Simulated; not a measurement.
Task: Fm3+, 97 electrons, occupied as [Hg] 5f11 6p5 6f1 (not the ground configuration). Method: Dirac Kohn-Sham, PBE, spin-unpolarised, spherical densities, finite nucleus; open shells fill j = l - 1/2 first; Fermi nuclear charge, rms radius 5.89 fm (estimated from 0.836 A^(1/3) + 0.57 fm); computed with a radial shooting solver on a logarithmic mesh with Libxc functionals.

Spin-orbit splittings of the eigenvalues, e(l+1/2) - e(l-1/2), with zeta = 2 splitting/(2l+1) and mean radii in bohr:

shell  occ.  splitting (eV)  zeta (eV)  <r> j=l-1/2  <r> j=l+1/2
2p        6            5846       3897      0.03950      0.05089
3p        6            1376      917.4       0.1208       0.1412
3d       10           264.4      105.8       0.1211       0.1270
4p        6           373.6      249.0       0.2760       0.3147
4d       10               ?          ?       0.3084       0.3195
4f       14           18.42      5.264       0.3022       0.3075
5p        6           96.71      64.47       0.5842       0.6656
5d       10           14.33      5.732       0.7271       0.7547
5f       11           2.119     0.6054        1.033        1.062
6p        5           16.25      10.84        1.357        1.588
6d        0           1.346     0.5384        2.134        2.226
6f        1         0.07757    0.02216        4.422        4.466

Estimate the 4d splitting.

Result: 66.33 eV (zeta = 26.53 eV).

Run time: the run behind this needed 0.3 s of wall time on one thread (processor not recorded).
